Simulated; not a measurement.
Results of a calculation; reference values are marked as such.
Bk LXXXVII, 11 electrons, occupied as [Ne] 3s1. Code: a radial shooting solver on a logarithmic mesh with Libxc functionals. Model: Dirac Kohn-Sham, PBE, spin-unpolarised, spherical densities, finite nucleus; Fermi nuclear charge, rms radius 5.82 fm (estimated from 0.836 A^(1/3) + 0.57 fm).

Normalised radial functions P(r) = r R(r) (large component), r in bohr:

```
   r/bohr * 2s1/2 (the largest magnitude, 4.37, reaches the edge; | marks zero)
0.0005739                             |     *
0.0007903                             |      *
 0.001088                             |        *
 0.001487                             |         *
 0.002048                             |           *
  0.00282                             |             *
 0.003883                             |              *
 0.005305                             |              *
 0.007306                             |             *
  0.01006                             |         *
  0.01374                             |  *
  0.01893                      *      |
  0.02607           *                 |
   0.0359   *                         |
  0.04904  *                          |
  0.06753        *                    |
    0.093                  *          |
   0.1271                         *   |
    0.175                            *|
    0.241                             *
   0.3318                             *
```

2s1/2: eigenvalue -33802 eV, 1 radial node at r = 0.0152 bohr, <r> = 0.0514 bohr, 90 % of the charge inside 0.0815 bohr.

Time and hardware: the calculation behind this needed 0.04 s of wall time on one thread (processor not recorded).
